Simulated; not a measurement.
A set of 12 reactions (ligand exchange), with CCSD(T)/CBS values in kJ/mol:

```
                                                                   reaction      ΔE
                         `C[Se][BH][AlH2]` + H–F → `F[BH][AlH2]` + `C[SeH]`    -9.4
    `[NH2][AlH][SiH2][SiH2]Cl` + `FCS` → `FCS[SiH2]Cl` + `[NH2][AlH][SiH3]`   -44.0
                                    `COB(N)F` + H₂Te → `NB(F)[TeH]` + CH₃OH    80.4
                   `C[O][GeH]([OH])[F]` + HCl → `C[O][GeH]([OH])[Cl]` + H–F    -7.9
                        `BC[O][AlH][Cl]` + `CCN` → `BNCC` + `C[O][AlH][Cl]`  -157.9
          `NB(N)O[SiH3]` + `C=C[SiH](C)O` → `C=C[SiH](C)O[SiH3]` + `NB(N)O`   -13.1
              `[F][Ge]([F])([F])[Br]` + H₂S → `[F][Ge]([F])([F])[SH]` + HBr    19.7
             `N[SiH](N)[GeH3]` + `OC[TeH]` → `[GeH3][O]C[TeH]` + `N[SiH2]N`    -7.6
                                `F[Si]1(F)CO1` + NH₃ → `N[Si]1(F)CO1` + H–F    61.1
`[NH2][AlH][SiH2][SiH2]Cl` + `CNC` → `C[N](C)[AlH][NH2]` + `[SiH3][SiH2]Cl`   -60.9
                    `C=C[SiH2]CN` + `O[SiH3]` → `C=C[SiH2]O[SiH3]` + CH₃NH₂  -128.6
                                                  `NBF` + NH₃ → `NBN` + H–F    43.3
```

Calculated with an electronic-structure code (gas phase, PBE0-D4/def2-TZVP geometries, no zero-point term in ΔE). CCSD(T)/CBS adds triple-zeta CCSD(T) − MP2 to the extrapolated MP2 energy (def2 sets, frozen cores). This one scheme is used for every species. DFT in def2-TZVPP. B3LYP here is the variant with VWN-RPA as its local correlation; programs differ in this. Elements past krypton have def2 core potentials. For Br, Ge, Se, Te outer-core shells are correlated without core-valence functions, which leaves a few kJ/mol of doubt a bond. Scalar relativity is left out up to krypton. Each species was taken in one conformer, which may not be the lowest.

(1) Give the mean, mean absolute and largest difference (level minus CCSD(T)/CBS, kJ/mol) for: PBE-D4, r2SCAN-D4, B3LYP-D4, ωB97X-V, ωB97M-V, B2PLYP, PBE, PBE0, MP2/def2-TZVPP, SCS-MP2/def2-TZVPP, HF/def2-QZVPP, SCS-MP2/def2-QZVPP, HF/CBS(def2), CCSD/CBS(def2). (Best estimate.)

The largest T1 diagnostic in the set is 0.014, for `C[Se][BH][AlH2]` (customary mark 0.02).

CCSD(T)/CBS is a level of theory with its own doubt, and the functionals carry their triple-zeta basis error, so these figures describe this set and don't rank the functionals.

Answers

(1) Computed: 
```
             level  mean  mean absolute  largest
            PBE-D4   4.8            6.8     19.3
         r2SCAN-D4   2.9            3.7      7.7
          B3LYP-D4   0.2            3.6    -15.5
           ωB97X-V   0.8            4.4    -19.1
           ωB97M-V   0.3            4.0    -16.2
            B2PLYP  -0.6            5.7    -17.6
               PBE   5.0            7.2     18.7
              PBE0   3.2            4.6     13.7
    MP2/def2-TZVPP  -2.2            3.1     -9.3
SCS-MP2/def2-TZVPP  -2.5            6.0    -15.2
     HF/def2-QZVPP  -3.7           17.2    -48.8
SCS-MP2/def2-QZVPP  -3.1            5.1    -13.8
      HF/CBS(def2)  -3.8           17.3    -49.0
    CCSD/CBS(def2)  -0.5            2.2     -7.4
```

Wall times of runs on species here (2 to 16 atoms): PBE-D4/def2-TZVPP single point (43 runs), 0.2 to 7 s each on 2 to 4 threads, plus one NVIDIA H100 GPU for one of the runs; B3LYP-D4/def2-TZVPP single point (43 runs), 0.25 to 9.5 s each on 2 to 4 threads, plus one NVIDIA H100 GPU for one of the runs; B97M-V/def2-TZVPP single point (35 runs), 0.45 to 16 s each on 2 to 4 threads, plus one NVIDIA H100 GPU for one of the runs; CCSD(T)/def2-QZVPP single point (10 runs), 0.75 s to 2.8 min each on 2 threads, plus one NVIDIA H100 GPU for 2 of the runs; PBE0-D4/def2-TZVP relaxation (43 runs), 0.6 s to 1.8 min each on 2 to 4 threads, plus one NVIDIA H100 GPU for 3 of the runs; PBE0-D4/def2-TZVP vibrational analysis (35 runs), 1.2 s to 7.6 min each on 2 to 4 threads, plus one NVIDIA H100 GPU for one of the runs. They ran on various AMD EPYC, Arm Neoverse and Intel Xeon processors (where recorded). Some hosts and some GPUs were shared, and the program was a development build.
